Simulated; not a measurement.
Effect of the nuclear size on the fermium ion Fm2+, [Rn] 5f12. All-electron calculation, Dirac Kohn-Sham, PBE, spin-unpolarised, spherical densities, finite nucleus; open shells fill j = l - 1/2 first; Fermi nuclear charge, rms radius 5.89 fm. Program: a radial shooting solver on a logarithmic mesh with Libxc functionals. The rms radius is varied about that value; shifts are against it.

| rms radius (fm) | total energy shift (eV) | density at nucleus (e/bohr^3) | 1s1/2 shift (meV) | 2s1/2 shift (meV) | 5p1/2 shift (meV) | 6s1/2 shift (meV) | 6p1/2 shift (meV) | 5f7/2 shift (meV) | 7s1/2 (empty) shift (meV) |
|---|---|---|---|---|---|---|---|---|---|
| 5.2378 | -166 | 1.32e+07 | -62400 | -11500 | -21.0 | -42.0 | -3.50 | 2.45 | -5.46 |
| 5.4497 | -112 | 1.284e+07 | -42300 | -7790 | -14.2 | -28.4 | -2.37 | 1.66 | -3.69 |
| 5.8852 | 0 | 1.218e+07 | 0.000 | 0.000 | 0.000 | 0.000 | 0.000 | 0.000 | 0.000 |
| 6.4561 | 151 | 1.142e+07 | 56900 | 10500 | 19.2 | 38.2 | 3.20 | -2.24 | 4.96 |
| 6.509 | 165 | 1.135e+07 | 62200 | 11500 | 21.0 | 41.8 | 3.51 | -2.45 | 5.43 |

Slopes of the eigenvalues against <r^2> in GHz/fm^2, as finite differences over the two radii next to the reference (eigenvalue slopes, not the field-shift constants of lines): 1s1/2 2000000, 2s1/2 369000, 5p1/2 675, 6s1/2 1350, 6p1/2 112, 5f7/2 -78.7, 7s1/2 (empty) 175.

Run times: 5 timed runs behind this took 0.19 s of wall time each, on one thread (processor not recorded).
